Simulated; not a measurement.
The numbers below are computed, except where a source is named.
All-electron atom: Pb V in [Xe] 4f14 5d10.

Level of theory: Dirac Kohn-Sham, PBE, spin-unpolarised, spherical densities, point nucleus (a radial shooting solver on a logarithmic mesh with Libxc functionals).

Energy parts (hartree):
| part | energy |
|---|---|
| total | -20925.0582 |
| kinetic | 24367.0480 |
| electron-nucleus | -52855.0147 |
| Hartree | 7951.9948 |
| exchange-correlation | -389.0863 |

Orbitals (lengths in bohr, moments of r in powers of bohr):
| orbital | occ. | eigenvalue (hartree) | <1/r> | small-component weight |
|---|---|---|---|---|
| 1s1/2 | 2 | -3234.804 | 101.5 | 9.80e-02 |
| 2s1/2 | 2 | -579.3110 | 25.08 | 2.26e-02 |
| 2p1/2 | 2 | -556.3079 | 25.01 | 2.27e-02 |
| 2p3/2 | 4 | -475.8270 | 19.97 | 1.99e-02 |
| 3s1/2 | 2 | -140.2038 | 9.194 | 7.60e-03 |
| 3p1/2 | 2 | -129.8413 | 9.100 | 7.54e-03 |
| 3p3/2 | 4 | -111.8842 | 7.780 | 6.75e-03 |
| 3d3/2 | 4 | -94.88784 | 7.680 | 6.63e-03 |
| 3d5/2 | 6 | -91.06767 | 7.386 | 6.42e-03 |
| 4s1/2 | 2 | -32.92006 | 3.904 | 2.62e-03 |
| 4p1/2 | 2 | -28.43758 | 3.792 | 2.52e-03 |
| 4p3/2 | 4 | -24.04179 | 3.336 | 2.21e-03 |
| 4d3/2 | 4 | -16.75093 | 3.139 | 2.01e-03 |
| 4d5/2 | 6 | -15.93065 | 3.036 | 1.93e-03 |
| 5s1/2 | 2 | -6.79929 | 1.620 | 7.03e-04 |
| 4f5/2 | 6 | -6.49391 | 2.696 | 1.57e-03 |
| 4f7/2 | 8 | -6.30895 | 2.657 | 1.54e-03 |
| 5p1/2 | 2 | -5.27059 | 1.498 | 6.16e-04 |
| 5p3/2 | 4 | -4.44730 | 1.331 | 5.20e-04 |
| 5d3/2 | 4 | -2.32484 | 1.057 | 3.40e-04 |
| 5d5/2 | 6 | -2.22472 | 1.021 | 3.21e-04 |
| 6s1/2 | 0 | -1.76358 | 0.6379 | 1.40e-04 |
| 6p1/2 | 0 | -1.39331 | 0.5570 | 1.09e-04 |
| 6p3/2 | 0 | -1.27351 | 0.5100 | 9.54e-05 |

The highest occupied level is 5d5/2 at -60.538 eV. For comparison, the ionisation energy in NIST's Atomic Spectra Database is 68.8 eV (semi-empirical). In exact Kohn-Sham theory the highest level is minus the ionisation energy, but local and semilocal functionals leave it too shallow, through self-interaction and a potential that decays too fast; potentials with the right tail come closer. Summed over all electrons, <r^2> = 34.00 bohr^2, which gives a Langevin (diamagnetic) susceptibility term of -26.9 x 10^-6 cm^3/mol.

Time and hardware: the run behind this needed 0.23 s (wall time) on one thread (processor not recorded).
